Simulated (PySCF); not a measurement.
## Electron correlation in Hg⁷¹⁺ (mercury, charge +71)

[He] 2s2 2p5, 2P determinant. All numbers are calculated (PySCF 2.14, the spin-free X2C one-electron Hamiltonian (Gaussian nucleus), in an uncontracted even-tempered set (16 s from 51 bohr⁻², ratio 2.5; 11 p from 66 bohr⁻², ratio 2.5; 5 d from 260 bohr⁻², ratio 2.7; 4 f from 390 bohr⁻², ratio 2.7)). Frozen: nothing; 9 electrons correlated; the 8 highest virtual orbitals of each spin left out.

```tsv
level	correlation energy (mhartree)
CCSD	-397.09
(T)	-0.03
CCSD(T)	-397.12
```

Diagnostics: T1 = 1.9e-05, D1 = 0.0001, largest double amplitude 0.003.

Spin-orbit coupling, absent here, splits the open shell strongly.

Cost of the coupled-cluster step: about 60 core-seconds, for 9 correlated electrons.

At this charge the one-electron X2C treatment keeps the bare 1/r₁₂, with no two-electron picture change or Breit term. That inflates the 1s pair energies well beyond their four-component values; and a scalar Hamiltonian misses the large spin-orbit splitting of the p shells, which matters for ns² → np² pairs.
